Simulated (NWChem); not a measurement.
```csv
,SMILES,formula,geometry optimised at
A,N1[SiH2]C[SiH2]1,CH7NSi2,PBE-D3(BJ)/def2-SVP
B,[NH]=[Mo](=[NH])([F])[F],MoN2H2F2,PBE0/def2-SVP
C,[O]=[Mo](=[S])([SH])[Cl],MoHS2OCl,PBE0/def2-SVP
D,C[C@@H](O)[SiH3],C2H8OSi,PBE0/def2-SVP
```

Question: Rank by dipole moment, lowest first, as NWChem gives it at PBE/def2-SVP; def2 core potentials past Kr. Flexible species stand in one conformer each, which need not be the lowest.

Answer: A (0.39 D), D (1.10 D), C (2.07 D), B (2.88 D)
